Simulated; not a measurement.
Reaction (ligand exchange at a B–N bond): `CBNC` + `O=CO` → `CBOC=O` + CH₃NH₂

Program: an electronic-structure code. Geometries: PBE0-D4/def2-TZVP. ΔE: electronic, gas phase. CBS: MP2 limit from def2 TZ/QZ plus the TZ coupled-cluster correction, frozen cores. This one scheme is used for every species. Functionals use def2-TZVPP. HSE06 is defined as in plane-wave codes. Each species was taken in one conformer, which may not be the lowest.

CCSD(T)/CBS gives +38.9 kJ/mol.

Task: Another level gave +40.0 kJ/mol. Which?
A. HSE06/def2-TZVPP
B. B2PLYP/def2-TZVPP
C. BHLYP/def2-TZVPP
D. HF/def2-TZVPP

Result: B. B2PLYP 40.0, HSE06 45.6, BHLYP 35.4, HF/def2-TZVPP 24.5 kJ/mol.

Largest T1 diagnostic among the species: 0.016.

Leaving LDA and LC-ωPBE aside and taking each functional with its dispersion term where it has one, the values, not all of them listed here, spread over 13.7 kJ/mol, from BHLYP-D4 to PBE-D4. LDA lies +8.5 kJ/mol from PBE without D4. From BLYP to BHLYP (50 % exact exchange), in def2-TZVPP and without D4, ΔE moves by −6.6 kJ/mol. In def2-TZVPP, CCSD(T) changes the Hartree–Fock value by +15.2 kJ/mol (the triples alone add +2.2 kJ/mol) and MP2 changes it by +17.7 kJ/mol.

CCSD(T)/CBS has its own doubt, a few kJ/mol and more with outer-core shells, so smaller differences from it don't rank the levels.

Wall-clock times of runs on species here (5 to 12 atoms): PBE-D4/def2-TZVPP single point (4 runs), 1.1 to 3.6 s each; PBE0-D4/def2-TZVP vibrational analysis (4 runs), 25 s to 3.1 min each. They ran on 2 threads of AMD EPYC or Intel Xeon Platinum 8488C (where recorded). Some hosts were shared, so the times are rough. The program was a development build.
